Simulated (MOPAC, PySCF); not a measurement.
C$_{9}$H$_{9}$NSi, SMILES `[SiH3]c1cccc2cccnc12`, neutral singlet in the gas phase. 

Cartesian coordinates (Å):
SMILES: [SiH3]c1cccc2cccnc12
```xyz
20

Si     2.8827    -0.5714    -0.0307
C      1.2778     0.4261     0.0682
C      1.2232     1.8089     0.2339
C     -0.0205     2.4970     0.3002
C     -1.2173     1.8031     0.2009
C     -1.2141     0.3884     0.0307
C     -2.3952    -0.3986    -0.0796
C     -2.2848    -1.7703    -0.2432
C     -0.9865    -2.3518    -0.2960
N      0.1355    -1.6560    -0.1974
C      0.0490    -0.3018    -0.0356
H      3.0296    -1.2749    -1.3497
H      2.9974    -1.5683     1.0871
H      4.0130     0.4199     0.1035
H      2.1570     2.3877     0.3159
H     -0.0280     3.5898     0.4316
H     -2.1816     2.3333     0.2519
H     -3.3802     0.0928    -0.0335
H     -3.1756    -2.4095    -0.3319
H     -0.8814    -3.4443    -0.4260
```
Charge 0, multiplicity 1.

All levels are single points at this geometry (PBE-D3(BJ)/def2-SVP); Pople sets use spherical d functions. Orbital energies aren't observables, and empty levels follow the basis.

PM6 in MOPAC gives HOMO (eV) = -9.25.

Task: Estimate the HOMO (eV) from each of these levels: PBE-D3(BJ)/def2-TZVP in PySCF; BP86/6-31G* in PySCF; SVWN5/6-31G* in PySCF; HF/STO-3G in PySCF; PM7 in MOPAC.

Result: 
```json
[
 {"level": "PBE-D3(BJ)/def2-TZVP in PySCF", "HOMO (eV)": "-6.04"},
 {"level": "BP86/6-31G* in PySCF", "HOMO (eV)": "-5.85"},
 {"level": "SVWN5/6-31G* in PySCF", "HOMO (eV)": "-5.93"},
 {"level": "HF/STO-3G in PySCF", "HOMO (eV)": "-6.43"},
 {"level": "PM7 in MOPAC", "HOMO (eV)": "-9.25"}
]
```
